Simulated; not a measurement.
Reaction (redistribution): `[CH3][Zn][SiH2]N` + `[OH][In]([Cl])[O][SiH3]` → `[CH3][Zn][SiH2]Cl` + `[NH2][In]([OH])[O][SiH3]`

Program: an electronic-structure code. Geometries: PBE0-D4/def2-TZVP. ΔE: electronic, gas phase. CCSD(T)/CBS is the MP2 limit (def2-TZVPP, def2-QZVPP) plus CCSD(T) − MP2 in def2-TZVPP, frozen cores. DFT in def2-TZVPP. def2 core potentials past Kr. For In outer-core shells are correlated without core-valence functions, which leaves a few kJ/mol of doubt a bond. Scalar relativity is left out up to krypton. One conformer a species, not always the lowest.

| species | PBE-D4 energy (Eh) |
| --- | --- |
| `[CH3][Zn][SiH2]N` | -2165.48505 |
| `[OH][In]([Cl])[O][SiH3]` | -1092.39930 |
| `[CH3][Zn][SiH2]Cl` | -2569.62611 |
| `[NH2][In]([OH])[O][SiH3]` | -688.24631 |

Problem. Work out ΔE.

Solution. ΔE = (-2569.62611) + (-688.24631) − (-2165.48505) − (-1092.39930) = 0.01193 Eh = +7.5 kcal/mol. CCSD(T)/CBS gives +8.0 kcal/mol.

Largest T1 diagnostic among the species: 0.016.

From r2SCAN to r2SCAN0 (25 % exact exchange), in def2-TZVPP and without D4, ΔE moves by +0.7 kcal/mol. In def2-TZVPP, CCSD(T) changes the Hartree–Fock value by −4.1 kcal/mol (the triples alone add −0.4 kcal/mol) and MP2 by −4.7 kcal/mol. Leaving LDA and LC-ωPBE aside and taking each functional with its dispersion term where it has one, the values, not all of them listed here, spread over 2.9 kcal/mol, from PBE-D4 to BHLYP-D4.

Wall times of runs on species here (9 to 11 atoms): PBE-D4/def2-TZVPP single point (4 runs), 2.5 to 4.6 s each; PBE0-D4/def2-TZVPP single point (4 runs), 3.3 to 6.5 s each; PBE0-D4/def2-TZVP relaxation (4 runs), 26 s to 3.7 min each; CCSD(T)/def2-TZVPP single point (2 runs), 5.5 to 7.1 min each. They ran on 4 threads of various AMD EPYC and Arm Neoverse processors. The hosts were shared, and the program was a development build.
